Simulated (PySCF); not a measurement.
boron monoxide dimer (B₂O₂), singlet, at the geometry optimised at the base level. Base run: HF/3-21G, frequencies in PySCF.

The PySCF input:
```python
from pyscf import gto, scf
from pyscf.hessian import thermo

mol = gto.M(
    atom='''
O    -0.000000   -0.000000   -2.020839
B    -0.000000   -0.000000   -0.811627
B     0.000000    0.000000    0.811627
O     0.000000    0.000000    2.020839
''',
    basis='3-21g',
    charge=0,
    spin=0,
    verbose=3,
)

mf = scf.RHF(mol)
mf.kernel()
hess = mf.Hessian().kernel()
freq = thermo.harmonic_analysis(mf.mol, hess)
print('frequencies / cm-1', freq['freq_wavenumber'].round(1))
th = thermo.thermo(mf, freq['freq_au'], 298.15, 101325)
thermo.dump_thermo(mf.mol, th)
```

Each row names what was changed in the base input (with any setting that the change needs).

| change | lowest frequency (cm⁻¹, imaginary negative) | highest frequency (cm⁻¹) | ZPE (kcal/mol) | G - E (kcal/mol) | S (cal/mol/K) | symmetry number |
|---|---|---|---|---|---|---|
| base | 263 | 2274 | 9.60 | -4.71 | 57.9 | 2 |
| temperature (K) = 1500 | 263 | 2274 | 9.60 | -93.73 | 84.9 | 2 |
| temperature (K) = 100 | 263 | 2274 | 9.60 | 5.72 | 46.2 | 2 |
| geometry = the start, not optimised at this level | -87 | 2390 | 9.07 | -4.86 | 54.7 | 2 |
| geometry = optimised, then displaced by 0.05 Å | 292 | 2257 | 8.90 | -6.30 | 61.0 | 1 |
| rotations projected out = off | 263 | 2274 | 9.60 | -4.71 | 57.9 | 2 |
| basis, same geometry = cc-pVDZ | 396 | 2195 | 9.74 | -4.36 | 56.5 | 2 |
| basis, same geometry = STO-3G | [?] | [?] | [?] | [?] | [?] | 2 |
| pressure (Pa) = 1000000 | 263 | 2274 | 9.60 | -3.35 | 53.3 | 2 |

**Question.** Some entries are withheld; supply them.

**Answer.** 
- basis, same geometry = STO-3G, lowest frequency (cm⁻¹, imaginary negative): 442
- basis, same geometry = STO-3G, highest frequency (cm⁻¹): 2340
- basis, same geometry = STO-3G, ZPE (kcal/mol): 10.60
- basis, same geometry = STO-3G, G - E (kcal/mol): -3.44
- basis, same geometry = STO-3G, S (cal/mol/K): 55.9

Harmonic values, unscaled, for an ideal gas; the base geometry was optimised at the base level, and rows that don't name a geometry use it. The displaced geometry is bent, so it is treated as a nonlinear rotor with one vibration fewer than the linear molecule, which affects its ZPE, G - E and S. At the start geometry, imaginary modes are left out of these three quantities. With rotations not projected out, two near-zero rotational modes also appear in the frequency list; that row counts only the true vibrations.
